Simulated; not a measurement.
Intended: C$_{2}$H$_{3}$N, triplet, at a GFN2-xTB geometry (a higher spin typed on purpose: for a closed-shell molecule this is an excited state), CCSD/6-31G.

The program was given this input:
Input:
```yaml
crystal:
  periodic: [false, false, false]
  atoms:
    - {symbol: C, position_ang: [-1.07799219, 0.02838501, 0.00627118]}
    - {symbol: C, position_ang: [0.34217185, -0.47008600, 0.13522217]}
    - {symbol: N, position_ang: [1.23983392, 0.32551057, -0.11379751]}
    - {symbol: H, position_ang: [-1.55551587, -0.60779227, -0.73783391]}
    - {symbol: H, position_ang: [-1.53194100, -0.09395255, 0.98882234]}
    - {symbol: H, position_ang: [-1.17645856, 1.07337678, -0.30336599]}
basis:
  gaussian:
    orbitals: 6-31G
magnetization: {spin_polarized: true, initial_magnetization: 2}
correlation: {method: ccsd}
kpoints:
  mp_grid: {grid: [1, 1, 1]}
```

Output, abridged:

```
Error: invalid value for `basis.gaussian`: such a run doesn't read kpoints; remove what it names
```

Problem. What went wrong, and how is it mended?

Solution. A plane-wave key was typed in a Gaussian-basis run. The program stops before any SCF cycle: `Error: invalid value for 'basis.gaussian': such a run doesn't read kpoints; remove what it names`. Mend: drop it.
```diff
 correlation: {method: ccsd}
-kpoints:
-  mp_grid: {grid: [1, 1, 1]}
```
The mended run converges to -131.99639 Eh.
